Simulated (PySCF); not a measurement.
Compound: CH9FGe2Si.
Bonds: C1–Si2, Si2–Ge3, Ge3–Ge4, Ge4–F5. Hydrogens: H6, H7, H8 on C1; H9, H10 on Si2; H11, H12 on Ge3; H13, H14 on Ge4.

Computed with PySCF at PBE0/def2-SVPD, non-relativistic, on one gas-phase PBE0-D3(BJ)/def2-SVP geometry that isn't relaxed in the solvent. The solvent is an IEF-PCM continuum (van der Waals radii × 1.2). Specific hydrogen bonds and non-electrostatic terms are outside this model. Spin–orbit coupling is left out although an atom past zinc is present.

Gas phase at PBE0/def2-SVPD: HOMO -7.80 eV, LUMO -0.78 eV, dipole 1.39 D.

Q: What does the continuum do to the energy, the frontier levels and the dipole at PBE0/def2-SVPD in chloroform and tetrahydrofuran?

A: 
```json
{"solvent": "chloroform", "ε": "4.711", "E(solvent) − E(gas) (kJ/mol)": "-7.41", "polarisation term (kJ/mol)": "-8.20", "distortion of the solute (kJ/mol)": "0.79", "HOMO (eV)": "-7.66", "LUMO (eV)": "-0.66", "dipole (D)": "1.75"}
{"solvent": "tetrahydrofuran", "ε": "7.426", "E(solvent) − E(gas) (kJ/mol)": "-8.54", "polarisation term (kJ/mol)": "-9.62", "distortion of the solute (kJ/mol)": "1.08", "HOMO (eV)": "-7.65", "LUMO (eV)": "-0.64", "dipole (D)": "1.81"}
```

The first energy column is the sum of the next two and covers electrostatics alone. From chloroform to tetrahydrofuran the lowering changes by a factor 1.15, Onsager's factor (ε − 1)/(2ε + 1) by 1.14 and ε itself by 1.6.

Q: Which radius a makes the point-dipole formula ΔE = −[(ε − 1)/(2ε + 1)]·μ²/a³ give the value in tetrahydrofuran, with the gas-phase dipole?

A: μ = 0.548 au and |ΔE| = 0.00325 Eh give a = 1.77 Å; the farthest nucleus lies 3.49 Å from the centroid of the nuclei, so such a sphere wouldn't even hold the nuclei. The formula assumes a rigid point dipole at the centre of a sphere.

Q: How does the static polarisability (PBE0/def2-SVPD, frozen core, with the continuum's full static response) change?

A: 
```
         medium  isotropic (au)  principal values (au)  ⟨r²⟩ of the electrons (bohr²)
            gas           108.8     93.5, 104.5, 128.4                         1495.6
     chloroform           138.1    121.1, 132.7, 160.5                         1495.6
tetrahydrofuran           143.5    126.8, 137.7, 165.8                         1495.6
```

The isotropic value in tetrahydrofuran is 1.32 times the gas-phase one; no cavity-field correction is applied. ⟨r²⟩ is taken about the centre of nuclear charge.

Conformer computed: `[CH3:1][SiH2:2][GeH2:3][GeH2:4][F:5]`: C1–Si2–Ge3–Ge4 56°, Si2–Ge3–Ge4–F5 -17°.

Timing: 3 timed runs behind this (TDDFT PBE0/def2-SVPD; inputs of 14 atoms) needed 42 to 49 s of wall time each, on one thread (processor not recorded).
